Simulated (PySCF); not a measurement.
C$_{2}$H$_{2}$, charge +1, doublet, geometry from GFN2-xTB (a state made from the parent by changing its charge; the spin is typed, not shown lowest).

Input for PySCF:
```python
from pyscf import gto, scf, mp

mol = gto.M(
    atom='''
C    -0.005518    0.032082    0.612324
C    -0.017105    0.044938   -0.611300
H     0.052121   -0.213586   -1.666241
H     0.083618   -0.248535    1.660100
''',
    basis='def2-tzvpp',
    charge=1,
    spin=1,
    verbose=4,
    max_memory=1800,
)

mf = scf.UHF(mol)
mf.kernel()

pt = mp.MP2(mf, frozen=2)
pt.kernel()
print('E(MP2) = %.10f' % pt.e_tot)
```

**Question.** What does this run give for the MP2 correlation energy, SCF-reference HOMO energy, nuclear repulsion energy?

**Answer.** 
| Quantity | Result |
|---|---|
| MP2 correlation energy | -0.2456 Eh |
| SCF-reference HOMO energy | -20.23 eV |
| nuclear repulsion energy | 24.3309 Eh |

These values belong to the state on which the SCF converged, which isn't shown to be the lowest.
